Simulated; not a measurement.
Consider the ligand exchange at a B–C bond: `N#CB(N)O` + NH₃ → `NB(N)O` + `C#N`.

Calculated with an electronic-structure code (gas phase, PBE0-D4/def2-TZVP geometries, no zero-point term in ΔE). CBS: MP2 limit from def2 TZ/QZ plus the TZ coupled-cluster correction, frozen cores. This one scheme is used for every species. DFT in def2-TZVPP. Each species was taken in one conformer, which may not be the lowest.

CCSD(T)/CBS gives -0.17 eV.

Another level gave -0.08 eV. Which?
A. revPBE/def2-TZVPP
B. BLYP-D4/def2-TZVPP
C. HF/def2-TZVPP
D. CAM-B3LYP/def2-TZVPP

B. BLYP-D4 -0.08, CAM-B3LYP -0.18, revPBE -0.03, HF/def2-TZVPP -0.23 eV.

What do rigid-rotor, harmonic-oscillator terms from PBE0-D4/def2-TZVP frequencies (298.15 K, 1 bar) make of the CCSD(T)/CBS value? (An estimate is asked.)

The calculation gave: ΔZPE = -0.04 eV, ΔH = -0.20 eV, ΔS = 13 J/(mol·K), ΔG = -0.24 eV.

Largest T1 diagnostic among the species: 0.014.

From r2SCAN to r2SCAN0 (25 % exact exchange), in def2-TZVPP and without D4, ΔE moves by −0.04 eV. Leaving LDA and LC-ωPBE aside and taking each functional with its dispersion term where it has one, the values, not all of them listed here, spread over 0.12 eV, from BHLYP-D4 to PBE-D4. LDA lies −0.08 eV from PBE without D4. In def2-TZVPP, CCSD(T) changes the Hartree–Fock value by +0.08 eV (the triples alone add +0.02 eV) and MP2 changes it by +0.09 eV.

CCSD(T)/CBS has its own doubt, a few kJ/mol and more with outer-core shells, so smaller differences from it don't rank the levels.

Wall-clock times of runs on species here (3 to 9 atoms): BLYP-D4/def2-TZVPP single point (4 runs), 0.3 to 2.1 s each; LC-wPBE/def2-TZVPP single point (2 runs), 0.75 to 2.5 s each; PBE0-D4/def2-TZVP relaxation (4 runs), 1.3 to 37 s each; PBE0-D4/def2-TZVP vibrational analysis (4 runs), 3.6 s to 1.8 min each. They ran on 2 threads of AMD EPYC 7R13 or Arm Neoverse V1 (where recorded). Some hosts were shared, so the times are rough. The program was a development build.
